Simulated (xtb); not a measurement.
ClHg, charge +1, triplet, geometry from GFN2-xTB of the parent state (such geometries of metal compounds can be far from the true shape) (a state made from the parent by changing its charge; the spin is typed, not shown lowest).

Here is a job for xtb.
```
$ xtb mol.xyz --gfn 2 --chrg 1 --uhf 2 --json

# file mol.xyz
2

Hg    -0.00000000    -0.00000000    -0.46000934
Cl     0.00000000     0.00000000     2.16474986
```

Q: Give the total energy at the level GFN2-xTB (xtb).

A: -4.767444 Ha

Q: Predict the partial charges in atom order from GFN2-xTB.

A: Hg1 0.49, Cl2 0.51
